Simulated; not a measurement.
PBE against PBE0 for RhO. Each level is taken at its own relaxed geometries (where no basis is named, def2-TZVP with def2 ECPs; DFT functionals carry a dispersion term only where D3 is named).

The structure compared is the lowest at PBE0 among those that both levels reach and that pass the checks made (modes over 15 cm⁻¹, clear bonding, no singlet with degenerate open orbitals and, where defined, T1 under 0.022 for singlets or 0.03 for open shells and <S²> within 0.1 of the pure value). Its geometry at PBE:

```xyz
2

Rh    -0.0163     0.0117    -0.8540
O      0.0163    -0.0117     0.8540
```
Charge 0, spin multiplicity 4.

| quantity | PBE | r2SCAN | B3LYP (VWN5) | PBE0 |
|---|---|---|---|---|
| sextet above quartet (kcal/mol) | 46.7 | 36.0 | 42.9 | [?] |
| mean O–Rh bond of the quartet (Å) | 1.708 | 1.690 | 1.709 | [?] |
| highest mode of the quartet (cm⁻¹) | 845 | 883 | 841 | [?] |

**Question.** Estimate the withheld PBE0 values from the levels shown.

**Answer.** 
- sextet above quartet (kcal/mol), PBE0: 40.9
- mean O–Rh bond of the quartet (Å), PBE0: 1.690
- highest mode of the quartet (cm⁻¹), PBE0: 872

PBE − PBE0: sextet above quartet (kcal/mol) +5.8; mean O–Rh bond of the quartet (Å) +0.018; highest mode of the quartet (cm⁻¹) -27.

Energy differences are electronic, without zero-point terms. Open shells are unrestricted. Multiplicity 2 is left out (<S²> = 1.765 at PBE0). The multiplicity alone is fixed; the levels may sit in different spatial states. CCSD(T) was run as well and its T1 diagnostic is 0.049 or more at all its ends: a warning sign that the checks above can't see in DFT.

PBE0 is itself an approximate functional, so these are differences between two approximations. Differences are taken before rounding.
Like structures have the same bonds, angles within 12° and torsions within 30°; open shells and d-metal species must also agree within 0.045 Å and 12 % in the top mode, and such a diatomic may not be both longer by over 0.015 Å and stiffer by over 3 % at one level, to screen out the grossest mismatches of electronic state.
Spin–orbit coupling is left out, which matters for heavy atoms.
Bonds are judged by distance (1.2 times the sum of covalent radii, 1.32 for bridging hydrogen, 1.5 where pieces are held stiffly; atoms across a flat four-ring of two O, N, S or halogen bridges, and doubly bridged s-block atoms, are not joined).
